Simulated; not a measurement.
## Molecular dynamics of CH7BO2

Input file:

```yaml
crystal:
  periodic: [false, false, false]
  atoms:
    - { symbol: B, position_ang: [0.177725, 0.179274, 0.405704] }
    - { symbol: O, position_ang: [-0.747472, -0.550235, 1.431783] }
    - { symbol: H, position_ang: [-1.546728, -0.89712, 1.064409] }
    - { symbol: H, position_ang: [1.335419, -0.121608, 0.558541] }
    - { symbol: H, position_ang: [-0.277896, 0.142151, -0.711279] }
    - { symbol: O, position_ang: [-0.173693, 1.495918, 1.145028] }
    - { symbol: C, position_ang: [0.792575, 2.333332, 1.714276] }
    - { symbol: H, position_ang: [1.452814, 1.781404, 2.385747] }
    - { symbol: H, position_ang: [1.393034, 2.786304, 0.926888] }
    - { symbol: H, position_ang: [0.291369, 3.123953, 2.270376] }
    - { symbol: H, position_ang: [-0.75725, 0.610125, 1.716328] }
basis:
  gaussian: { orbitals: def2-SVP }
hamiltonian:
  xc: hf
md:
  timestep: 0.5
  n_steps: 200
  ensemble: nve
  temperature: 100.0
  initial_velocities: maxwell_boltzmann
  seed: 3655
```

Run as:

```bash
$ dft run input.yaml --threads 1 --pin off --max-ram 2048MiB --backend cpu --events-out ev --progress --plain --runs-dir out
```

It starts at the highest image of a converged band, a first-order saddle point between two minima.

Output, in part (one step line in 7, the closing report, with atoms numbered from 0):

```
md step     0: t =     0.00 fs  T =   100.0 K  F+E_penalty+E_count = -5882.24381328 eV  E_kin = 0.116334 eV  conserved = -5882.12747928 eV  (35 SCF iters)
md step     7: t =     3.50 fs  T =    44.5 K  F+E_penalty+E_count = -5882.17865560 eV  E_kin = 0.051800 eV  conserved = -5882.12685548 eV  (33 SCF iters)
md step    14: t =     7.00 fs  T =    87.0 K  F+E_penalty+E_count = -5882.22787945 eV  E_kin = 0.101177 eV  conserved = -5882.12670264 eV  (33 SCF iters)
md step    21: t =    10.50 fs  T =   256.5 K  F+E_penalty+E_count = -5882.42611589 eV  E_kin = 0.298390 eV  conserved = -5882.12772600 eV  (33 SCF iters)
md step    28: t =    14.00 fs  T =   534.5 K  F+E_penalty+E_count = -5882.75138444 eV  E_kin = 0.621831 eV  conserved = -5882.12955374 eV  (32 SCF iters)
md step    35: t =    17.50 fs  T =   584.7 K  F+E_penalty+E_count = -5882.80785605 eV  E_kin = 0.680158 eV  conserved = -5882.12769830 eV  (33 SCF iters)
md step    42: t =    21.00 fs  T =   619.0 K  F+E_penalty+E_count = -5882.84701641 eV  E_kin = 0.720106 eV  conserved = -5882.12691019 eV  (31 SCF iters)
md step    49: t =    24.50 fs  T =   628.8 K  F+E_penalty+E_count = -5882.85770373 eV  E_kin = 0.731531 eV  conserved = -5882.12617271 eV  (32 SCF iters)
md step    56: t =    28.00 fs  T =   711.3 K  F+E_penalty+E_count = -5882.95378063 eV  E_kin = 0.827487 eV  conserved = -5882.12629384 eV  (31 SCF iters)
md step    63: t =    31.50 fs  T =   731.5 K  F+E_penalty+E_count = -5882.97832981 eV  E_kin = 0.850999 eV  conserved = -5882.12733067 eV  (34 SCF iters)
md step    70: t =    35.00 fs  T =   751.6 K  F+E_penalty+E_count = -5883.00407903 eV  E_kin = 0.874376 eV  conserved = -5882.12970280 eV  (33 SCF iters)
md step    77: t =    38.50 fs  T =   795.0 K  F+E_penalty+E_count = -5883.05434835 eV  E_kin = 0.924825 eV  conserved = -5882.12952302 eV  (33 SCF iters)
md step    84: t =    42.00 fs  T =   830.5 K  F+E_penalty+E_count = -5883.09496521 eV  E_kin = 0.966152 eV  conserved = -5882.12881323 eV  (32 SCF iters)
md step    91: t =    45.50 fs  T =   811.0 K  F+E_penalty+E_count = -5883.07219076 eV  E_kin = 0.943510 eV  conserved = -5882.12868056 eV  (33 SCF iters)
md step    98: t =    49.00 fs  T =   774.3 K  F+E_penalty+E_count = -5883.02714153 eV  E_kin = 0.900808 eV  conserved = -5882.12633371 eV  (34 SCF iters)
md step   105: t =    52.50 fs  T =   786.6 K  F+E_penalty+E_count = -5883.04039653 eV  E_kin = 0.915123 eV  conserved = -5882.12527353 eV  (34 SCF iters)
md step   112: t =    56.00 fs  T =   780.8 K  F+E_penalty+E_count = -5883.03462403 eV  E_kin = 0.908307 eV  conserved = -5882.12631659 eV  (34 SCF iters)
md step   119: t =    59.50 fs  T =   830.4 K  F+E_penalty+E_count = -5883.09406750 eV  E_kin = 0.965982 eV  conserved = -5882.12808564 eV  (34 SCF iters)
md step   126: t =    63.00 fs  T =   874.2 K  F+E_penalty+E_count = -5883.14549652 eV  E_kin = 1.017041 eV  conserved = -5882.12845513 eV  (33 SCF iters)
md step   133: t =    66.50 fs  T =   865.0 K  F+E_penalty+E_count = -5883.13630129 eV  E_kin = 1.006301 eV  conserved = -5882.12999985 eV  (34 SCF iters)
md step   140: t =    70.00 fs  T =   848.6 K  F+E_penalty+E_count = -5883.11707248 eV  E_kin = 0.987190 eV  conserved = -5882.12988229 eV  (33 SCF iters)
md step   147: t =    73.50 fs  T =   855.8 K  F+E_penalty+E_count = -5883.12334549 eV  E_kin = 0.995553 eV  conserved = -5882.12779251 eV  (34 SCF iters)
md step   154: t =    77.00 fs  T =   789.8 K  F+E_penalty+E_count = -5883.04578395 eV  E_kin = 0.918777 eV  conserved = -5882.12700655 eV  (36 SCF iters)
md step   161: t =    80.50 fs  T =   699.2 K  F+E_penalty+E_count = -5882.93923308 eV  E_kin = 0.813427 eV  conserved = -5882.12580596 eV  (34 SCF iters)
md step   168: t =    84.00 fs  T =   739.2 K  F+E_penalty+E_count = -5882.98551032 eV  E_kin = 0.859940 eV  conserved = -5882.12556991 eV  (35 SCF iters)
md step   175: t =    87.50 fs  T =   795.8 K  F+E_penalty+E_count = -5883.05259469 eV  E_kin = 0.925745 eV  conserved = -5882.12684951 eV  (35 SCF iters)
md step   182: t =    91.00 fs  T =   829.0 K  F+E_penalty+E_count = -5883.09416098 eV  E_kin = 0.964395 eV  conserved = -5882.12976619 eV  (34 SCF iters)
md step   189: t =    94.50 fs  T =   765.1 K  F+E_penalty+E_count = -5883.01914918 eV  E_kin = 0.890124 eV  conserved = -5882.12902516 eV  (33 SCF iters)
md step   196: t =    98.00 fs  T =   799.1 K  F+E_penalty+E_count = -5883.05904375 eV  E_kin = 0.929661 eV  conserved = -5882.12938238 eV  (34 SCF iters)
md step   200: t =   100.00 fs  T =   752.0 K  F+E_penalty+E_count = -5883.00014374 eV  E_kin = 0.874803 eV  conserved = -5882.12534087 eV  (37 SCF iters)
Total energy: -5883.00014374 eV, -216.1962676416 hartree
Atom 0 at    -0.057768    -0.993445     0.307940 Å, force    -0.417890    -0.927801     0.474710 eV/Å
Atom 1 at    -0.769065    -1.759837     1.185878 Å, force     1.258690     0.937487    -0.379201 eV/Å
Atom 2 at    -1.695482    -1.749704     1.080775 Å, force    -0.714286    -0.102878    -0.301653 eV/Å
Atom 3 at     1.100294    -0.853223     0.477248 Å, force     0.533598    -0.066439     0.403688 eV/Å
Atom 4 at    -0.497480    -0.524754    -0.686434 Å, force    -0.665729     0.209913    -0.200463 eV/Å
Atom 5 at    -0.215653     3.001441     1.293182 Å, force     3.387290    -1.668135    -3.136821 eV/Å
Atom 6 at     1.059831     2.888058     1.884815 Å, force    -0.746089     0.955195    -0.396586 eV/Å
Atom 7 at     0.998766     2.391698     2.854909 Å, force     0.221766     0.157270     0.097875 eV/Å
Atom 8 at     1.736385     2.312626     1.240112 Å, force    -0.486786     0.067241     0.049492 eV/Å
Atom 9 at     1.468438     3.911807     1.954643 Å, force     0.231651    -0.543459     0.477475 eV/Å
Atom 10 at    -0.870502     3.206438     1.857619 Å, force    -2.602216     0.981606     2.911483 eV/Å
Dipole moment:    -0.253068     0.123669     0.267607 e Å
```

All steps were run. The conserved energy stayed within 0.27 meV per atom of its start (net change 0.19 meV per atom), so the integration is sound. The kinetic energy rose, since the run started high on the potential surface and went downhill. It ends in pieces (BH3O + CH4O), so much of that is their flight and rotation, not heat. A run of 0.1 ps of so small a system gives no equilibrium averages. The orbitals stay closed-shell, which can raise the energy where a bond breaks towards radicals; this wasn't checked here.

Between its relaxed ends the band would form B1–O6, O2–H11 and break B1–O2, O6–H11. These pairs go: B1–O6 1.55 → 4.12 Å, O2–H11 1.19 → 5.01 Å, B1–O2 1.56 → 1.37 Å, O6–H11 1.20 → 0.89 Å. In the last frame they stand as before the step (other bonds may differ from the relaxed reactants and products). It ends as BH3O + CH4O. Pairs count as bonded within 1.25 times the sum of covalent radii (0.12 Å more for H–H).

Last frame:

```xyz
11
Properties=species:S:1:pos:R:3
B -0.058 -0.993 0.308
O -0.769 -1.760 1.186
H -1.696 -1.750 1.081
H 1.100 -0.853 0.477
H -0.497 -0.525 -0.686
O -0.216 3.001 1.293
C 1.060 2.888 1.885
H 0.999 2.392 2.855
H 1.736 2.313 1.240
H 1.468 3.912 1.955
H -0.871 3.206 1.858
```

Time of the run: 3.6 min on 1 thread of Arm Neoverse V2, on a shared host, peak memory 0.15 GiB.
